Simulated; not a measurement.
The gradient vanishes at this geometry of Ge2H10Si2 (drawn as [GeH3][SiH2][SiH2][GeH3]) (point group C2v).

```xyz
14

Ge     0.7496    -1.9605    -0.9838
Si    -0.1002     0.1437    -1.7118
Si    -0.6365     1.5976     0.0598
Ge    -0.2024     0.6674     2.2106
H      2.0331    -1.7677    -0.1578
H     -0.2831    -2.6853    -0.1035
H      1.0775    -2.8593    -2.1883
H     -1.3181    -0.0970    -2.5355
H      0.9198     0.7889    -2.5851
H     -2.0807     1.9547    -0.0182
H      0.1514     2.8542    -0.0803
H     -0.5743     1.6670     3.3191
H     -1.0235    -0.6168     2.4190
H      1.2876     0.3131     2.3557
```
Charge 0, spin multiplicity 1.

Problem. Is this stationary point a minimum or a saddle point for PBE0/def2-TZVP, restricted? Give the evidence from the Hessian.

Solution. First-order saddle, 50i cm⁻¹. Vibrational wavenumbers (cm⁻¹): 50i, 44, 72, 98, 120, 308, 312, 318, 355, 430, 435, 465, 472, 525, 646, 675, 709, 723, 803, 805, 880, 881, 884, 885, 910, 924, 2140, 2143, 2147, 2148, 2152, 2152, 2198, 2206, 2209, 2218. The lowest imaginary mode moves mainly H10, H9, H8, H11, H5. Stepping along it and relaxing lowers the energy by 1.15 kcal/mol: the bonds are kept (that point against this one: another conformation, Ge–Si–Si–Ge torsions 62° against 0°), and the point group is then C2 (minimum). Another start of this set ends 0.18 kcal/mol lower than the final point (same bonds; that end against this one: another conformation, Ge–Si–Si–Ge torsions 180° against 62°; C2h).
